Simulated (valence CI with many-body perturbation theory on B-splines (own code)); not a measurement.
The numbers below are computed, except where a source is named.
**Fm L: what each term of the Hamiltonian does**

Level of theory: relativistic CI+MBPT: five valence electrons over a frozen Dirac-Fock core [Kr] 4d10, radial functions for each j: 7 s, 7 p, 7 d, 7 f, 4 g, 2 h, with the one-electron correlation potential Σ1, the two-electron term Σ2, the three-electron term Σ3, Breit, model QED; selected CI, second order for the rest (own B-spline code, finite nucleus).

The last digits are not significant, and no measured levels were compared; by estimate large intervals hold to a few tenths of a per cent, small ones and those within an open d or f shell to about a per cent. Among the levels kept, up to 520 cm⁻¹ of a level comes from second order outside the variational space, and about a tenth of that is noise between levels of different J, which matters for small intervals. Only levels of the ground parity were solved; by the run's estimate the other parity begins above the list, which can be wrong where configurations are misplaced.

Each rung adds one term. CI alone is the Dirac-Coulomb CI over the frozen core; QED comes last and gives the full result, which names the levels. Energies are above (4f5/2^5) J=5/2 on the same rung, in eV.

Levels are named by their leading jj configuration (3d3/2^4 stands for four electrons in 3d with j = 3/2), which in mixed levels can hold well under half, so a name can repeat and another be missing. Letters in brackets count levels of one name in rising energy.

```tsv
Level	CI alone	Σ1	Σ2	Σ3	Breit	QED	Full
(4f5/2^4 4f7/2) J=7/2 [a]	18.194	+0.1681	+0.4492	+0.0523	-0.7468	+0.0821	18.199
(4f5/2^4 4f7/2) J=5/2 [a]	19.744	+0.1681	+0.3665	+0.0281	-0.6580	+0.0810	19.730
(4f5/2^4 4f7/2) J=3/2 [a]	20.621	+0.1691	+0.3803	+0.0366	-0.6327	+0.0805	20.654
(4f5/2^4 4f7/2) J=1/2	22.732	+0.1772	+0.3631	-0.0122	-0.7180	+0.0839	22.626
(4f5/2^4 4f7/2) J=15/2	24.755	+0.1720	+0.4474	-0.0449	-1.7038	+0.0799	23.705
(4f5/2^4 4f7/2) J=9/2 [a]	24.752	+0.1864	+0.3528	+0.0408	-1.1185	+0.0874	24.301
(4f5/2^4 4f7/2) J=11/2 [a]	26.605	+0.1836	+0.2761	+0.0434	-1.2688	+0.0854	25.925
(4f5/2^4 4f7/2) J=13/2	27.619	+0.1854	+0.2533	-0.0065	-1.5128	+0.0852	26.624
(4f5/2^4 4f7/2) J=7/2 [b]	28.454	+0.2031	+0.2203	+0.0463	-1.0122	+0.0941	28.006
(4f5/2^4 4f7/2) J=9/2 [b]	31.597	+0.2055	+0.0456	+0.0470	-1.1313	+0.0931	30.857
(4f5/2^4 4f7/2) J=5/2 [b]	33.535	+0.2007	-0.1678	+0.1850	-0.7681	+0.0900	33.075
(4f5/2^4 4f7/2) J=11/2 [b]	35.195	+0.2112	-0.0872	+0.1390	-1.2744	+0.0948	34.279
(4f5/2^4 4f7/2) J=3/2 [b]	36.337	+0.1954	-0.4645	+0.2963	-0.7319	+0.0854	35.717
(4f5/2^3 4f7/2^2) J=9/2 [a]	40.676	+0.3255	+0.7476	+0.0607	-1.4548	+0.1552	40.511
(4f5/2^3 4f7/2^2) J=5/2 [a]	41.431	+0.3376	+0.7586	+0.0228	-1.3113	+0.1614	41.400
(4f5/2^3 4f7/2^2) J=15/2 [a]	43.357	+0.3425	+0.8859	+0.0167	-2.3092	+0.1629	42.456
(4f5/2^3 4f7/2^2) J=3/2 [a]	42.783	+0.3416	+0.8057	+0.0517	-1.3321	+0.1620	42.811
(4f5/2^3 4f7/2^2) J=11/2 [a]	43.390	+0.3450	+0.7636	+0.0560	-1.8229	+0.1642	42.896
(4f5/2^3 4f7/2^2) J=7/2 [a]	43.586	+0.3204	+0.5191	+0.0713	-1.3219	+0.1509	43.325
(4f5/2^3 4f7/2^2) J=1/2	43.456	+0.3335	+0.7508	+0.0107	-1.2151	+0.1573	43.493
(4f5/2^3 4f7/2^2) J=13/2 [a]	44.489	+0.3487	+0.7399	+0.0398	-2.0755	+0.1653	43.707
(4f5/2^3 4f7/2^2) J=17/2 [a]	45.773	+0.3420	+0.8252	+0.0204	-2.5862	+0.1608	44.536
(4f5/2^3 4f7/2^2) J=7/2 [b]	46.422	+0.3040	-0.1350	+0.1718	-1.0719	+0.1280	45.819
(4f5/2^3 4f7/2^2) J=5/2 [b]	46.648	+0.3239	+0.3927	+0.0661	-1.2468	+0.1512	46.335
(4f5/2^3 4f7/2^2) J=7/2 [c]	47.248	+0.2868	+0.3704	+0.0817	-1.4455	+0.1393	46.681
(4f5/2^3 4f7/2^2) J=9/2 [b]	47.686	+0.3436	+0.4476	+0.0734	-1.6528	+0.1606	47.058
(4f5/2^3 4f7/2^2) J=15/2 [b]	49.021	+0.3506	+0.6549	+0.0049	-2.4016	+0.1636	47.793
(4f5/2^3 4f7/2^2) J=19/2	49.917	+0.3525	+0.7381	+0.0218	-3.0590	+0.1640	48.134
(4f5/2^3 4f7/2^2) J=9/2 [c]	48.721	+0.3526	+0.6476	+0.0531	-1.7926	+0.1646	48.147
(4f5/2^3 4f7/2^2) J=21/2	50.442	+0.3485	+0.7339	+0.0450	-3.3718	+0.1618	48.360
(4f5/2^3 4f7/2^2) J=3/2 [b]	48.718	+0.3382	+0.4138	+0.0536	-1.2987	+0.1567	48.382
```

The middle columns are the shifts that each term adds.

Task: How does the ionisation energy move along the ladder, and which term matters most?

Result: CI alone 2626.2, + Σ1 2630.0, + Σ2 2644.7, + Σ3 2644.7, + Breit 2643.2, + QED 2643.4 eV. The largest step is Σ2, 14.6 eV. NIST lists 2590 ± 120 eV (theoretical).

The calculation behind this took 12 min of wall time on one thread of Intel Xeon Platinum 8259CL (Skylake/Cascade Lake). The host was shared with other jobs, which can slow a run.
